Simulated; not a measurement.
Task: Th46+, 44 electrons, occupied as [Kr] 4d8 (the NIST ground configuration). Method: scalar-relativistic Kohn-Sham, PBEsol, spin-polarised, spherical densities, finite nucleus; open shells are filled with parallel spins first (spin-orbit coupling, left out, can overturn this in heavy ions); Fermi nuclear charge, rms radius 5.7848 fm; computed with a radial shooting solver on a logarithmic mesh with Libxc functionals. Some entries of the table are withheld. Estimate them.

| orbital | occ. | eigenvalue (hartree) | r(max) (bohr) |
|---|---|---|---|
| 1s up | 1 | -4116.817 | 0.008456 |
| 1s down | 1 | -4116.814 | 0.008456 |
| 2s up | 1 | -827.9663 | 0.04998 |
| 2s down | 1 | -827.8656 | 0.04997 |
| 2p up | 3 | -706.3400 | 0.04244 |
| 2p down | 3 | -706.2534 | 0.04243 |
| 3s up | 1 | -265.3688 | 0.1408 |
| 3s down | 1 | -265.3130 | 0.1408 |
| 3p up | 3 | -231.2283 | 0.1428 |
| 3p down | 3 | -231.1672 | 0.1428 |
| 3d up | 5 | (1) | (2) |
| 3d down | 5 | (3) | (4) |
| 4s up | 1 | -116.7975 | 0.3030 |
| 4s down | 1 | -116.5789 | 0.3030 |
| 4p up | 3 | (5) | 0.3182 |
| 4p down | 3 | (6) | 0.3182 |
| 4d up | 5 | -92.64265 | 0.3139 |
| 4d down | 3 | -92.42697 | 0.3139 |

Result: 
(1) 3d up eigenvalue (hartree): -201.0418
(2) 3d up r(max) (bohr): 0.1165
(3) 3d down eigenvalue (hartree): -200.9548
(4) 3d down r(max) (bohr): 0.1165
(5) 4p up eigenvalue (hartree): -104.5350
(6) 4p down eigenvalue (hartree): -104.3211

Run time: the run behind this took 0.17 s (wall time) on one thread (processor not recorded).
